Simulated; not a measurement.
Someone proposes this structure and relaxes it. SbH2Cl, start shape: T-shaped, trans H/H.

```xyz
4

Sb    -0.6136     0.0000     0.0000
H     -0.6136     0.0000     1.7314
H     -0.6136     0.0000    -1.7314
Cl     1.8409     0.0000     0.0000
```
Charge 0, spin multiplicity 1.

Q: Does this structure survive relaxation with PBE/def2-TZVP with def2 ECPs, restricted as run, and what comes out?

A: After 6 energy evaluations the energy has fallen by 0.81 eV and the intended bonds are there, in a shape that is trigonal planar. The end point (C2v): first-order saddle, 1349i cm⁻¹. The lowest imaginary mode moves mainly H2, H3. The symmetry of the start probably held the run here.
Pushed off the saddle, the structure relaxes by a further 2.67 eV and now the bonds are those of the previous point, in a shape that is pyramidal, angles summing to 278° (now against before: H–Sb 1.73 against 1.66 Å; Cl–Sb 2.38 against 2.33 Å; sorted bond angles differing by up to 42°). The end point (Cs): minimum.

Final geometry:
Distances (Å): Sb1–H2 1.732, Sb1–H3 1.732, Sb1–Cl4 2.382; angles (°): H2–Sb1–H3 89.5, H2–Sb1–Cl4 94.5, H3–Sb1–Cl4 94.5.

Bonds are judged by distance (1.2 times the sum of covalent radii, 1.32 for bridging hydrogen, 1.5 where pieces are held stiffly; atoms across a flat four-ring of two O, N, S or halogen bridges, and doubly bridged s-block atoms, are not joined).
